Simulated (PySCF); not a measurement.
## A series of derivatives of [SiH3]O[SiH3]

Parent skeleton `[SiH3:1][O:2][SiH3:3]`; one hydrogen on atom 1 is replaced by X. Hydrogens on one atom are averaged.

Theoretical values (PySCF): shielding tensors at PBE0/pcSseg-1 (GIAO), GFN2-xTB structure. Single conformer, fast rotation and ring inversion assumed for equivalent nuclei, non-relativistic Hamiltonian, in vacuum.

Chemical shifts δ = σref − σ; ²⁹Si, ¹H vs TMS; H2O for ¹⁷O, all at this level.

Parent (X = H): Si1 -43.4, O2 -12.8, Si3 -43.4, H(Si1) 5.13, H(Si3) 5.13 ppm. Effects are Δδ = δ(X) − δ(H), positive for deshielding.

(1) Give Δδ (ppm) for X = COOH, C(S)CH3, cBu, NHSiH3, COCF3, iPr, CH=NMe, NHCOCH3, COOCH3.

(2) Which position responds most, and to which substituents?

Results:

(1) 
| X | SMILES | Si1 | O2 | Si3 | H(Si1) | H(Si3) |
| --- | --- | --- | --- | --- | --- | --- |
| COOH | O=C(O)[SiH2]O[SiH3] | -11.3 | +14.0 | +5.3 | +0.00 | +0.15 |
| C(S)CH3 | CC(=S)[SiH2]O[SiH3] | -12.7 | +28.0 | +1.7 | -0.29 | +0.20 |
| cBu | [SiH3]O[SiH2]C1CCC1 | +19.9 | +17.6 | -0.9 | -0.07 | -0.01 |
| NHSiH3 | [SiH3]N[SiH2]O[SiH3] | +4.0 | +44.2 | -1.9 | -0.10 | +0.08 |
| COCF3 | O=C([SiH2]O[SiH3])C(F)(F)F | -8.0 | +6.7 | +9.0 | +0.27 | +0.16 |
| iPr | CC(C)[SiH2]O[SiH3] | +25.7 | +18.3 | -1.0 | -0.23 | +0.05 |
| CH=NMe | C/N=C\[SiH2]O[SiH3] | -3.4 | +4.6 | +0.4 | +0.49 | +0.14 |
| NHCOCH3 | CC(=O)N[SiH2]O[SiH3] | +4.1 | +29.9 | +1.2 | +0.18 | +0.03 |
| COOCH3 | COC(=O)[SiH2]O[SiH3] | -10.1 | +12.8 | +6.6 | -0.13 | +0.07 |

(2) O2: from +4.6 ppm with CH=NMe to +44.2 ppm with NHSiH3.

Unscaled 17O shifts of doubly bonded oxygen tend to come out too high, by tens of ppm or more. Experimental scales use liquid or dissolved standards, which lie at an offset from isolated H2O (liquid H2O: subtract about 36 ppm).

Run times: 10 timed runs behind this (PBE0/pcSseg-1 NMR shielding; inputs of 9 to 19 atoms) took 5.6 to 55 s of wall time each (median 32 s), on one thread of Arm Neoverse N1 or Arm Neoverse V1 (where recorded). Some hosts were shared with other jobs.
